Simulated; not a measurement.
Reactions of `BB(Cl)N[SiH3]`.

Computed with an electronic-structure code on PBE0-D4/def2-TZVP structures; ΔE is electronic, products minus reactants. CCSD(T)/CBS is the MP2 limit (def2-TZVPP, def2-QZVPP) plus CCSD(T) − MP2 in def2-TZVPP, frozen cores. This one scheme is used for every species, atoms too. DFT in def2-TZVPP. Open shells (•) are unrestricted, without spin–orbit coupling. Spin–orbit coupling would lower the free atoms: a little for B, Cl, Si. For Ge outer-core shells are correlated without core-valence functions, so the limit isn't a true one: a few kJ/mol of doubt a bond, and 10 to 20 or more in all where bonds break to atoms. Scalar relativity is left out up to krypton. Each species was taken in one conformer, which may not be the lowest.

| reaction | CCSD(T)/CBS(def2) (eV) |
| --- | --- |
| `BB(Cl)N[SiH3]` + H₂ → `BBCl` + `N[SiH3]` | 1.14 |
| `BB(Cl)N[SiH3]` → 2 B• + Cl• + 6 H• + N• + Si• | ? |
| `BB(Cl)N[SiH3]` + CH₃OH → `BB(Cl)OC` + `N[SiH3]` | -0.09 |
| `BB(Cl)N[SiH3]` → `B[SiH](Cl)BN` | 0.41 |
| `BB(Cl)N[SiH3]` + CH₄ → `BB(C)Cl` + `N[SiH3]` | 1.29 |
| `BB(Cl)N[SiH3]` + `C[O][GeH2][OH]` → `BB(Cl)OC` + `[OH][GeH2][NH][SiH3]` | ? |

Fill in the missing values. (An estimate is asked.)

The program gave: `BB(Cl)N[SiH3]` → 2 B• + Cl• + 6 H• + N• + Si•: +38.96 eV; `BB(Cl)N[SiH3]` + `C[O][GeH2][OH]` → `BB(Cl)OC` + `[OH][GeH2][NH][SiH3]`: -0.03 eV.

Largest T1 diagnostic: 0.014, for B•.

Wall-clock times of runs on species here (2 to 11 atoms): PBE0-D4/def2-TZVPP single point (11 runs), 0.05 to 6 s each; CCSD(T)/def2-TZVPP single point (11 runs), 0.1 s to 4.1 min each. They ran on 2 to 4 threads of various Arm Neoverse and Intel Xeon processors (where recorded). Some hosts were shared, so the times are rough. The program was a development build.
